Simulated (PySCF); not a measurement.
**Structure from 2D NMR**

Compound of formula C₅H₁₁NOSi₂. Correlations simulated from computed shifts and the bond graph:

HSQC (one-bond C–H):
| δH | δC |
| --- | --- |
| 7.50 | 162.5 |
| 6.78 | 134.4 |
| 3.74 | 47.1 |
| 3.34 | 47.1 |
| 2.51 | 39.0 |

COSY cross peaks (H two or three bonds apart, from the bond graph; peaks can be absent where the dihedral angle is near 90°):
| δH | δH |
| --- | --- |
| 7.50 | 6.78 |
| 7.50 | 3.74 |
| 7.50 | 3.34 |
| 6.78 | 4.20 |
| 5.20 | 5.12 |
| 5.20 | 4.20 |
| 5.12 | 4.20 |
| 3.74 | 3.34 |

HMBC (two and three bonds, from the bond graph):
| δH | δC |
| --- | --- |
| 7.50 | 134.4, 47.1 |
| 6.78 | 243.3, 162.5, 47.1 |
| 5.20 | 243.3, 134.4, 47.1 |
| 5.12 | 243.3, 134.4, 47.1 |
| 4.20 | 243.3, 162.5, 134.4, 39.0 |
| 3.74 | 162.5, 134.4 |
| 3.34 | 162.5, 134.4 |
| 2.51 | 243.3 |

Carbons without hydrogens: δ 243.3.

- NMR shieldings at PBE0/pcSseg-1/GIAO
- geometry from GFN2-xTB
- run in PySCF 2.14
- single conformer, averaged over atoms made equivalent by symmetry, fast rotation or ring inversion, relativity neglected, no solvent

δ = σ(ref) − σ, references computed at the same level: TMS for ¹H, ¹³C.

Exchangeable hydrogens are left out of these lists.

Which molecule is this?

Results:

SMILES [Si@@H]1(C(C)=O)C=CCN[SiH2]1.

Structure with atom numbers: `[CH3:1][C:2](=[O:3])[Si@@H:4]1[CH:5]=[CH:6][CH2:7][NH:8][SiH2:9]1`. Hydrogens are named by the atom that carries them. Ha(C7), Ha(Si9) are cis to C2 on the ring; Hb(C7), Hb(Si9) are trans to C2 on the ring.

δC 243.3 is C2, a carbonyl carbon. δC 162.5 is C6, an alkene CH (δH 7.50). δC 134.4 is C5, an alkene CH (δH 6.78). δC 47.1 is C7, an allylic sp3 CH2 bonded to N (δH 3.74, 3.34). δC 39.0 is C1, a methyl carbon α to a carbonyl (δH 2.51). HMBC from δH 6.78 reaches the proton-free carbon C2. HMBC from δH 5.20 reaches the proton-free carbon C2. HMBC from δH 5.12 reaches the proton-free carbon C2. HMBC from δH 4.20 reaches the proton-free carbon C2. COSY links 7.50–6.78, 7.50–3.74, 7.50–3.34, 6.78–4.20, 5.20–5.12, 5.20–4.20.

This is the structure that produced the data.

OH/NH shifts are gas-phase values; hydrogen bonding in solution moves them, usually downfield. Shifts are as computed. Against solution values, carbons near 30 ppm lie about +3 ppm off and those near 130 ppm about +5 ppm. Of 1309 compounds with measured shifts, 239 miss one by over three times the rms of a fit or turn the order of signals round; such compounds aren't used in these exercises.

Time and hardware: the PBE0/pcSseg-1 NMR shielding run behind this (20 atoms in its input) needed 46 s of wall time on one thread of Arm Neoverse V2, with a peak memory of 1 GiB. The host was shared, so the time is rough.
